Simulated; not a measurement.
The numbers below are computed, except where a source is named.
H, 1 electrons, occupied as 1s1. Level of theory: scalar-relativistic Kohn-Sham, BLYP, spin-polarised, spherical densities, point nucleus; open shells are filled with parallel spins first (a radial shooting solver on a logarithmic mesh with Libxc functionals).

Normalised radial functions P(r) = r R(r), r in bohr:

| r | 1s up |
|---|---|
| 0.09995 | 0.1851 |
| 0.1164 | 0.2118 |
| 0.1355 | 0.2417 |
| 0.1577 | 0.2749 |
| 0.1836 | 0.3115 |
| 0.2137 | 0.3513 |
| 0.2488 | 0.3942 |
| 0.2896 | 0.4396 |
| 0.3372 | 0.4868 |
| 0.3925 | 0.5347 |
| 0.457 | 0.5818 |
| 0.532 | 0.6262 |
| 0.6193 | 0.6655 |
| 0.721 | 0.6971 |
| 0.8394 | 0.7182 |
| 0.9771 | 0.7258 |
| 1.138 | 0.7177 |
| 1.335 | 0.6902 |
| 1.554 | 0.6457 |
| 1.809 | 0.5844 |
| 2.106 | 0.5094 |
| 2.452 | 0.4253 |
| 2.854 | 0.3381 |
| 3.323 | 0.2542 |
| 3.869 | 0.1794 |
| 4.504 | 0.1178 |
| 5.243 | 0.0712 |
| 6.104 | 0.0391 |

1s up: eigenvalue -7.407 eV, 0 radial nodes, <r> = 1.54 bohr, 90 % of the charge inside 2.77 bohr.

The calculation behind this took 0.05 s (wall time) on one thread of Arm Neoverse N1. The host was shared, so the time is rough.
